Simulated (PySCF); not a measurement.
Ionisation energy along the 9-electron series

Calculated with PySCF 2.14 and a two-component X2C-1e Hamiltonian (Gaussian nucleus, no Breit or QED terms), each ion in its own even-tempered basis scaled to its charge; GMP2 freezes nothing and drops the highest virtual spinors. Values in eV. NIST values: (m) measured, (s) semi-empirical, (t) theoretical.

```tsv
ion	configuration	GHF (spin-free)	GMP2 (spin-free)	GHF (screened spin-orbit)	GMP2 (screened spin-orbit)	NIST
Po(75+)	[He] 2s2 2p5	21767.2	21769.0	21074.3	21076.0	21050 ± 100 (t)
Rn(77+)	[He] 2s2 2p5	22957.0	22958.8	22189.1	22190.9	22160 ± 120 (t)
```

**Question.** Fill in the row of At(76+).

**Answer.** configuration: [He] 2s2 2p5; GHF (spin-free): 22357.6; GMP2 (spin-free): 22359.4; GHF (screened spin-orbit): 21627.9; GMP2 (screened spin-orbit): 21629.6; NIST: 21600 ± 110 (t).
